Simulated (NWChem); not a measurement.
|  | SMILES | formula | geometry optimised at |
|---|---|---|---|
| A | O[Si@H]([SiH3])N | Si2NH7O | B3LYP/6-31G* (spherical d) |
| B | FC1[Si@H](CC=1)Cl | C3H4ClFSi | B3LYP/6-31G* (spherical d) |
| C | C#C[Si@](C)(F)Cl | C3H4ClFSi | B3LYP/6-31G* (spherical d) |
| D | N[SiH2][SiH2]O | Si2NH7O | B3LYP/6-31G* (spherical d) |

Problem. Rank by dipole moment, lowest first, as NWChem gives it at BLYP/def2-TZVP. Flexible species stand in one conformer each, which need not be the lowest.

Solution. A (0.60 D), D (1.44 D), B (2.01 D), C (2.35 D)
